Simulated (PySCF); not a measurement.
Structure elucidation problem

An unknown has the formula C₇H₉ClO₂. Its calculated NMR data are:

¹H NMR (300 MHz, computed): δ 7.68 (m, 1H), 6.05 (m, 1H), 6.02 (m, 1H), 3.75 (s, 3H), 2.35 (s, 3H).

¹³C{¹H} NMR (computed): δ 176.0 (C), 151.1 (C), 150.1 (C), 142.2 (CH), 131.1 (CH2), 61.4 (CH3), 14.2 (CH3).

Averaged over atoms made equivalent by symmetry, fast rotation or ring inversion, a single conformation, gas phase, relativity neglected. Shieldings: GIAO PBE0/pcSseg-1; coordinates at the GFN2-xTB level; PySCF 2.14.

Chemical shifts δ = σref − σ; ¹H (σ = 31.72 ppm), ¹³C (σ = 186.93 ppm) vs TMS, all at this level.

**Question.** Deduce the structure.

**Answer.** 
1. The formula gives 3 degrees of unsaturation (no ring in the answer).
2. 7 carbon signals for 7 carbons: no two carbons are equivalent.
3. Carbon types of the structure: 3 × C, 1 × CH, 1 × CH2, 2 × CH3, which accounts for all hydrogens.
4. δC 176.0: carbonyl carbon.
5. δC 151.1: alkene carbon bearing oxygen; an sp2 carbon further deshielded by the attached heteroatom.
6. δC 150.1: β carbon of a C=C–C=O unit; conjugation with the carbonyl draws π density from the β position.
7. δC 142.2: alkene CH; the olefinic region.
8. δC 131.1: terminal =CH2 carbon; as expected for a trigonal carbon in a double bond.
9. δC 61.4: methyl carbon bonded to O; pulled downfield by the heteroatom.
10. δH 3.75: hydrogen on a methyl carbon bonded to O; its carbon carries O, hence the downfield position.

The compound is SMILES C=C/C(C)=C(\OC)C(=O)Cl.

The data come from this structure; uniqueness wasn't tested.

Carbons that carry Cl, above all several Cl atoms, come out too deshielded, partly because spin–orbit coupling is missing. Shifts are as computed. Against solution values, carbons near 30 ppm lie about +3 ppm off and those near 130 ppm about +5 ppm; carbons on Cl a further +6 ppm. Of 1211 compounds with measured shifts, 218 miss one by over three times the rms of a fit or turn the order of signals round; such compounds aren't used in these exercises. No couplings were computed; multiplicities are counted from neighbouring protons, with m where these are inequivalent, close in shift, in a saturated or five-membered ring or joined by F or P, and br s for small geminal =CH2 splittings.

Time and hardware: the PBE0/pcSseg-1 NMR shielding run behind this (19 atoms in its input) took 2.3 min of wall time on one thread (processor not recorded).
